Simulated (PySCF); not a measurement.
C4H10Be, triplet, geometry from GFN2-xTB (such geometries of metal compounds can be far from the true shape) (a higher spin typed on purpose: for a closed-shell molecule this is an excited state). Base run: DF-PBE/6-311++G** (PySCF).

The PySCF input:
```python
from pyscf import gto, scf, dft
import numpy

mol = gto.M(
    atom='''
Be   -1.04373259   -0.71525915    0.89906567
C     0.79868441   -0.55789319    1.03037466
C     1.32878300   -1.43185965   -0.07478483
H     1.03780163   -0.97705796    2.00445128
H     1.19751604    0.44760552    0.97573429
H     1.09931761   -1.01697095   -1.05436762
H     0.90239270   -2.43301501   -0.02073471
H     2.41748330   -1.53203820   -0.00755653
C    -1.35230370    0.53856017   -0.45610426
C    -0.44942395    1.71019735   -0.74555239
H    -2.35393201    0.88736362   -0.21842887
H    -1.41146337   -0.12791771   -1.31400654
H     0.54331888    1.38588560   -1.05158160
H    -0.35307444    2.35537225    0.12661110
H    -0.85886843    2.31778126   -1.55998267
''',
    basis='6-311++g**',
    spin=2,
    verbose=4,
)
print('smallest overlap eigenvalue', numpy.linalg.eigvalsh(mol.intor('int1e_ovlp'))[0])

mf = dft.UKS(mol)
mf.xc = 'pbe'
mf = mf.density_fit(auxbasis='def2-universal-jkfit')
mf.kernel()
mf.analyze()
```

The base run was repeated with changes; each row names its change, and settings that it needs were set with it.

```json
[
 {"change": "base", "ΔE vs base (µEh)": "0.0", "basis functions": "180", "orbitals kept": "180", "dipole (D)": "2.56", "SCF cycles": "12", "outcome": "converged"},
 {"change": "remove_linear_dep_ threshold = 1e-3", "ΔE vs base (µEh)": "-", "basis functions": "180", "orbitals kept": "-", "dipole (D)": "-", "SCF cycles": "50", "outcome": "not converged"},
 {"change": "remove_linear_dep_ threshold = 1e-4", "ΔE vs base (µEh)": "-", "basis functions": "180", "orbitals kept": "-", "dipole (D)": "-", "SCF cycles": "50", "outcome": "not converged"},
 {"change": "cart = on", "ΔE vs base (µEh)": "-3001", "basis functions": "185", "orbitals kept": "185", "dipole (D)": "2.56", "SCF cycles": "12", "outcome": "converged"},
 {"change": "remove_linear_dep_ threshold = 1e-6", "ΔE vs base (µEh)": "0.0", "basis functions": "180", "orbitals kept": "180", "dipole (D)": "2.56", "SCF cycles": "12", "outcome": "converged"},
 {"change": "remove_linear_dep_ threshold = 1e-8", "ΔE vs base (µEh)": "0.0", "basis functions": "180", "orbitals kept": "180", "dipole (D)": "2.56", "SCF cycles": "12", "outcome": "converged"},
 {"change": "remove_linear_dep_ threshold = 1e-5", "ΔE vs base (µEh)": "0.0", "basis functions": "180", "orbitals kept": "180", "dipole (D)": "2.56", "SCF cycles": "12", "outcome": "converged"},
 {"change": "remove_linear_dep_ threshold = 1e-2", "ΔE vs base (µEh)": "-", "basis functions": "180", "orbitals kept": "-", "dipole (D)": "-", "SCF cycles": "50", "outcome": "not converged"}
]
```

Open shells are given as the SCF converged; they aren't shown to be the lowest states, and a large step between rows can be another state.
